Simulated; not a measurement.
The hassium ion Hs8+, configuration [Rn] 5f14.

Method: non-relativistic Kohn-Sham, LDA (Slater exchange, Perdew-Wang correlation), spin-unpolarised, spherical densities, point nucleus; relativity is left out, which matters for an element this heavy; computed with a radial shooting solver on a logarithmic mesh with Libxc functionals.

Energy parts (eV):
total: -1021326.07
kinetic: 1021095.78
electron-nucleus: -2411967.43
Hartree: 384525.24
exchange-correlation: -14979.66

Orbitals (lengths in bohr, moments of r in powers of bohr; r(max) is where P^2 peaks; r(90%) holds 90 % of the orbital's charge):
orbital	occ.	eigenvalue (eV)	r(90%)	r(max)	<r^4>
1s	2	-140186.8	0.0249	0.009296	1.718e-07
2s	2	-25211.13	0.0890	0.05008	0.00002619
2p	6	-24530.25	0.0789	0.03867	0.00001608
3s	2	-6779.872	0.208	0.1340	0.0008013
3p	6	-6433.489	0.201	0.1251	0.0006835
3d	10	-5783.936	0.179	0.09681	0.0004216
4s	2	-1941.661	0.421	0.2864	0.01381
4p	6	-1772.540	0.422	0.2819	0.01373
4d	10	-1454.197	0.419	0.2677	0.01313
4f	14	-1005.900	0.401	0.2201	0.01088
5s	2	-533.1209	0.823	0.5644	0.2041
5p	6	-460.6167	0.852	0.5742	0.2322
5d	10	-329.4480	0.923	0.5960	0.3165
5f	14	-164.6397	1.14	0.6477	0.7162
6s	2	-164.0026	1.70	1.148	3.718
6p	6	-139.8841	1.83	1.218	4.954

The highest occupied level is 6p at -139.88 eV. The density falls to 0.001 e/bohr^3 at r = 2.69 bohr. For comparison, the ionisation energy in NIST's Atomic Spectra Database is 160 eV (theoretical). In exact Kohn-Sham theory the highest level is minus the ionisation energy, but local and semilocal functionals leave it too shallow, through self-interaction and a potential that decays too fast; potentials with the right tail come closer. Summed over all electrons, <r^2> = 34.91 bohr^2, which gives a Langevin (diamagnetic) susceptibility term of -27.6 x 10^-6 cm^3/mol. Virial ratio -V/T = 2.00023.

Cost: the run behind this needed 0.12 s of wall time on one thread (processor not recorded).
